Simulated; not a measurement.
Consider the redistribution: `CN(P)[CH2][AlH2]` + `CN1C[SiH2]1` → `PN1C[SiH2]1` + `CN(C)[CH2][AlH2]`.

Calculated with an electronic-structure code (gas phase, PBE0-D4/def2-TZVP geometries, no zero-point term in ΔE). CCSD(T)/CBS adds triple-zeta CCSD(T) − MP2 to the extrapolated MP2 energy (def2 sets, frozen cores). Functionals use def2-TZVPP. One conformer a species, not always the lowest.

`CN(P)[CH2][AlH2]`:

Z-matrix (Å, degrees):
```
C
N 1 1.451
H 1 1.093 2 108.8
H 1 1.094 2 110.4 3 -117.9
H 1 1.102 2 113.2 3 120.3
P 2 1.728 1 112.1 3 172.2
C 2 1.465 1 114.4 3 -59.9
H 6 1.449 2 96.3 1 -178.3
H 6 1.429 2 98.8 1 -86.0
Al 7 1.984 2 105.0 1 174.5
H 7 1.097 2 107.9 1 56.7
H 7 1.104 2 112.6 1 -60.3
H 10 1.588 7 118.1 2 -59.1
H 10 1.591 7 121.4 2 126.0
```

`CN1C[SiH2]1`:

Cartesian coordinates in Å:
```
C -0.824 0.208 -1.252
N 0.332 0.096 -0.408
C 0.469 -1.032 0.535
Si 0.780 0.673 1.136
H -0.779 -0.529 -2.061
H -0.854 1.202 -1.705
H -1.770 0.052 -0.710
H -0.467 -1.496 0.863
H 1.243 -1.759 0.295
H -0.236 1.270 2.037
H 2.106 1.315 1.270
```

`PN1C[SiH2]1`:

Z-matrix (Å, degrees):
```
C
N 1 1.482
Si 1 1.838 2 60.6
H 1 1.089 2 115.0 3 -115.1
H 1 1.092 2 115.5 3 110.1
P 2 1.687 1 130.5 3 -144.9
H 3 1.481 1 119.1 2 105.4
H 3 1.479 1 123.7 2 -99.9
H 6 1.433 2 101.1 1 33.6
H 6 1.426 2 99.5 1 -60.4
```

`CN(C)[CH2][AlH2]`:

```xyz
15

C    -1.051    0.977   -0.151
N     0.234    0.379   -0.413
C     0.403    0.120   -1.824
C     0.443   -0.813    0.387
Al    0.519   -0.526    2.332
H    -1.895    0.304   -0.396
H    -1.169    1.890   -0.739
H    -1.131    1.253    0.905
H    -0.329   -0.613   -2.211
H     1.404   -0.274   -2.011
H     0.290    1.047   -2.392
H    -0.285   -1.617    0.140
H     1.421   -1.245    0.127
H     0.417    0.918    2.986
H     0.731   -1.801    3.260
```

| level | ΔE (kJ/mol) |
| --- | --- |
| PBE0-D4 | -35.3 |
| ωB97M-V | -37.9 |
| B2PLYP | -41.4 |
| PBE-QIDH | -39.4 |
| r2SCANh | -36.9 |
| CCSD/def2-SVP | -39.9 |
| HF/def2-TZVPP | -54.3 |
| CCSD/def2-TZVPP | -41.4 |

(1) What does CCSD(T)/CBS give? (An estimate is asked.)

Largest T1 diagnostic among the species: 0.013.

Answers

(1) The calculation gave: -38.2 kJ/mol. The listed levels differ from it by 2.9, 0.3, -3.2, -1.2, 1.3, -1.7, -16.1, -3.2 kJ/mol.

Leaving LDA and LC-ωPBE aside and taking each functional with its dispersion term where it has one, the values, not all of them listed here, spread over 14.2 kJ/mol, from BHLYP-D4 to revPBE-D4. From r2SCAN to r2SCAN0 (25 % exact exchange), in def2-TZVPP and without D4, ΔE moves by −3.3 kJ/mol.

CCSD(T)/CBS has its own doubt, a few kJ/mol and more with outer-core shells, so smaller differences from it don't rank the levels.

Wall-clock times of runs on species here (10 to 15 atoms): revPBE-D4/def2-TZVPP single point (4 runs), 2.1 to 3.3 s each; PBE0-D4/def2-TZVPP single point (4 runs), 2.8 to 4.3 s each; BHLYP-D4/def2-TZVPP single point (4 runs), 3.2 to 4.9 s each; wB97M-V/def2-TZVPP single point (4 runs), 9.5 to 16 s each; PBE0-D4/def2-TZVP relaxation (4 runs), 30 to 45 s each; CCSD(T)/def2-TZVPP single point (4 runs), 1.9 to 7.2 min each. They ran on 2 to 4 threads of various Arm Neoverse and Intel Xeon processors (where recorded). Some hosts were shared with other jobs. The program was a development build.
